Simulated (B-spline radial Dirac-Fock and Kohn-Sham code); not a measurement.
Scattering functions of Sg⁷⁹⁺

System: seaborgium as Sg⁷⁹⁺, configuration [Ar] 3d9 (predicted ground configuration).

Level of theory: Dirac-Fock densities; a B-spline atomic structure program. f₀ is the Fourier transform of the spherical electron density, S the Waller-Hartree incoherent function, and s = sin θ/λ. The electron scattering factor follows from the Mott-Bethe formula f_e = 0.023934 Å⁻¹·(Z − f₀)/s².

```csv
s (Å⁻¹),f₀,S,f_e (Å)
0,27.000,0.000,–
0.05,26.995,0.005,756.364
0.1,26.979,0.018,189.128
0.15,26.954,0.041,84.084
0.2,26.917,0.072,47.319
0.25,26.871,0.113,30.302
0.3,26.815,0.162,21.058
0.35,26.748,0.220,15.484
0.4,26.672,0.286,11.867
0.45,26.586,0.361,9.386
0.5,26.490,0.444,7.612
0.6,26.269,0.635,5.301
0.7,26.012,0.856,3.907
0.8,25.720,1.106,3.002
0.9,25.394,1.384,2.382
1,25.036,1.686,1.938
1.1,24.649,2.011,1.609
1.2,24.234,2.357,1.359
1.4,23.333,3.100,1.009
1.6,22.351,3.896,0.782
1.8,21.309,4.728,0.626
2,20.226,5.578,0.513
2.5,17.465,7.695,0.339
3,14.828,9.684,0.242
3.5,12.491,11.472,0.183
4,10.545,13.048,0.143
5,7.832,15.649,0.094
6,6.318,17.675,0.066
```

f₀ starts at the number of electrons, 27, and has fallen to half at s ≈ 3.28 Å⁻¹. The sum of ⟨r²⟩ over the electrons is 0.2806 bohr². For an ion f_e diverges as s goes to zero, because of the net charge.

Values without a named source are computed, but for edge energies of neutral atoms, which are taken from tables.
